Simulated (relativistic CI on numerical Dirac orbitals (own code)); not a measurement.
# Level scheme of Pu III

These numbers are calculated, not measured: Dirac-Coulomb-Breit CI, KLI orbitals optimised for each configuration, model QED, valence Slater integrals scaled by 0.85, P86 correlation estimate, and configurations built on the next ion tied to the tabulated ionisation energy (semi-empirical) (own radial code, finite nucleus).

CI space (outside the closed core [Rn]): 5f⁶, 5f⁵6d, 5f⁵7s, 5f⁵7p, 5f⁵7d, 5f⁵8s, 5f⁵6f, 5f⁴7s². Levels of other configurations are missing.

The lowest level is 5f⁶ ⁷F0, with 60 % of that term; Hund's rules for 5f⁶ give ⁷F with J = 0, in agreement.

```
No.  Configuration  Term   J  E (cm⁻¹)   %  Next component (%)  Landé g
  1            5f⁶    ⁷F   0       0.0  60               31 ⁵D         
  2            5f⁶    ⁷F   1    1527.6  74               23 ⁵D    1.497
  3            5f⁶    ⁷F   2    3270.8  84               14 ⁵D    1.490
  4            5f⁶    ⁷F   3    4957.8  89                6 ⁵D    1.484
  5            5f⁶    ⁷F   4    6526.3  89                4 ⁵G    1.478
  6            5f⁶    ⁷F   5    7936.8  86                9 ⁵G    1.471
  7            5f⁶    ⁷F   6    9091.1  77               18 ⁵G    1.457
  8            5f⁶    ⁷F   0   10412.9  34               33 ³P         
  9     5f⁵(6H°)6d   ⁷K°   4   13430.2  76              20 ⁵I°    0.459
 10            5f⁶    ⁵D   1   13962.4  57               22 ⁷F    1.468
 11     5f⁵(6H°)6d   ⁷K°   5   16168.8  83              14 ⁵I°    0.791
 12            5f⁶    ⁵L   6   16691.3  50               22 ³K    0.858
 13     5f⁵(6H°)6d   ⁷H°   2   16841.4  48              26 ⁵G°    0.207
 14            5f⁶    ⁵D   2   17577.0  76               10 ⁷F    1.449
 15     5f⁵(6H°)6d   ⁷H°   3   18638.6  36              24 ⁷I°    0.663
 16     5f⁵(6H°)6d   ⁷K°   6   18914.4  88               8 ⁵I°    0.980
 17            5f⁶    ⁵G   2   19410.5  59               27 ³F    0.531
 18     5f⁵(6H°)6d   ⁷I°   3   19430.2  42              21 ⁷H°    0.523
 19            5f⁶    ⁵L   7   19594.8  72               14 ³K    0.955
 20            5f⁶    ⁵G   3   19995.5  42               32 ⁵H    0.813
 21            5f⁶    ⁵H   5   20146.4  30               28 ⁵G    1.102
 22     5f⁵(6H°)6d   ⁵F°   2   20316.1  25              22 ⁷F°    0.850
 23     5f⁵(6H°)6d   ⁵F°   1   20322.3  39              38 ⁷F°    0.836
 24            5f⁶    ⁵L   6   20355.7  23               19 ⁵G    1.118
 25     5f⁵(6H°)6d   ⁷H°   4   20425.3  38              19 ⁷I°    0.974
 26            5f⁶    ⁵G   4   20500.7  38               36 ⁵H    0.998
 27     5f⁵(6H°)6d   ⁷F°   0   20895.4  67              23 ⁵D°         
 28            5f⁶    ⁵D   3   21081.4  72               16 ⁵F    1.410
 29            5f⁶    ⁵L   8   21513.8  80                6 ³K    1.048
 30     5f⁵(6H°)6d   ⁷K°   7   21555.7  87               5 ⁵L°    1.096
 31     5f⁵(6H°)6d   ⁷F°   3   21803.8  22              22 ⁵F°    1.086
 32     5f⁵(6H°)6d   ⁷I°   4   21823.1  50              21 ⁷H°    0.882
 33     5f⁵(6H°)7s   ⁷H°   2   21863.5  42        14 5f⁵6d ⁷F°    0.425
 34     5f⁵(6H°)6d   ⁷H°   5   22595.0  43              17 ⁷I°    1.112
 35            5f⁶    ⁵L   9   22780.2  81               11 ³M    1.120
 36            5f⁶    ⁵L  10   22846.6  67               24 ³M    1.156
 37     5f⁵(6F°)6d   ⁷G°   1   22906.4  66              25 ⁵F°   -0.250
 38     5f⁵(6H°)7s   ⁵H°   3   23093.5  21        17 5f⁵6d ⁷H°    0.858
 39     5f⁵(6F°)6d   ⁷G°   2   23433.0  61              15 ⁵F°    0.769
 40     5f⁵(6H°)6d   ⁵F°   1   23500.1  39              31 ⁷F°    0.568
 41            5f⁶    ⁵D   0   23601.2  45               34 ³P         
 42     5f⁵(6H°)7s   ⁷H°   4   23677.5  13        12 5f⁵6d ⁷I°    1.091
 43            5f⁶    ⁵F   4   23819.2  29               25 ⁵D    1.253
 44     5f⁵(6H°)6d   ⁷K°   8   24062.4  79              10 ⁵L°    1.167
 45     5f⁵(6F°)6d   ⁷G°   3   24067.5  37              15 ⁵G°    0.965
```

Energies count from the lowest computed level; ° marks odd parity. Percentages are summed over parent terms; the parents shown are those of the largest component, closed shells are left out there.

The mean weight of the leading LS term, summed over parents, in these 45 levels is 56 %, and that of the leading jj configuration (from the same eigenvectors) 39 %, so LS coupling describes them better.

Configurations that consist of the next ion and one excited electron were tied to the tabulated ionisation energy; Rydberg ones are usually within 1,000 to 3,000 cm⁻¹ and the lowest ones within about 6,000 (9,000 in d shells), while levels on excited terms of the next ion carry the error of that term, and the other configurations can be misplaced by 10,000 cm⁻¹ or more. Rates follow the energies as ν³ (E1, M1) or ν⁵ (E2), so rates, branching and lifetimes can be off by large factors. The fine structure of a lone outer electron comes out too small, for d and f at times inverted, and misplaced configurations move strength between like terms.

LS names give the leading component of a level, which can be under half, so a name can repeat, a term be missing and a line seem to break the LS rules.

The run behind this took 24 s (wall time) on one thread (processor not recorded).
